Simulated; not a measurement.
System: LiOH (charge 0, triplet). SMILES of the parent species: [Li][OH]
Geometry: optimised at B3LYP-D3(BJ)/def2-TZVP.

Parts of the frozen-core correlation energy in def2-SVP (hartree). Frozen orbitals: 2; correlated occupied orbitals by spin: 5 and 3; virtual: 21 and 23.

```tsv
term	value
reference (HF)	-82.76008
MP2 opposite-spin	-0.11460
MP2 same-spin	-0.03736
CCSD correlation	-0.16691
(T)	-0.00214
CCSDT minus CCSD(T)	-0.00027
CCSDT(Q) minus CCSD(T)	-0.00053
T1 diagnostic	0.011
largest doubles amplitude	0.040
<S^2> of the reference	2.005
```
